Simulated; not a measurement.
Correlation energies of C2H10BN, SMILES `[BH3-][NH+](C)C` by basis set

```tsv
atom	x (Å)	y (Å)	z (Å)
B1	0.340	1.189	-0.872
N2	-0.362	0.096	0.103
C3	-0.510	-1.206	-0.560
C4	0.352	-0.031	1.380
H5	0.359	2.228	-0.243
H6	1.451	0.750	-1.099
H7	-0.361	1.246	-1.862
H8	-1.291	0.458	0.297
H9	-1.082	-1.071	-1.476
H10	0.484	-1.567	-0.822
H11	-1.006	-1.928	0.095
H12	1.368	-0.362	1.166
H13	-0.142	-0.750	2.039
H14	0.399	0.947	1.854
```

Total charge 0; spin multiplicity 1. The geometry is a stationary point of PBE0-D4/def2-TZVP. Frozen core, restricted reference, the Gaussian-basis code of the program. CBS rows extrapolate triple and quadruple zeta; past MP2 they add the triple-zeta difference.

```csv
basis,HF (Eh),MP2 corr.,CCSD corr.,(T),CCSD(T) total
def2-SVP,-160.56029,?,-0.64493,?,?
def2-TZVPP,?,?,-0.76658,-0.02766,?
def2-QZVPP,-160.74672,-0.75884,–,–,–
CBS(def2),-160.74785,-0.79161,-0.84359,as TZ,-161.61910
```

Question: Fill in the withheld values. (Best estimate.)

Answer: the program gave: def2-SVP MP2 corr.: -0.58286; def2-SVP (T): -0.01729; def2-SVP CCSD(T) total: -161.22251; def2-TZVPP HF (Eh): -160.73849; def2-TZVPP MP2 corr.: -0.71459; def2-TZVPP CCSD(T) total: -161.53273.

Wall times of runs on this molecule (14 atoms): PBE0-D4/def2-SVP single point, 1.1 s; CCSD(T)/def2-SVP single point, 4.9 s; MP2/def2-QZVPP single point, 32 s; CCSD(T)/def2-TZVPP single point, 2.6 min. They ran on 4 threads of Arm Neoverse V1. The hosts were shared with other jobs. The program was a development build.
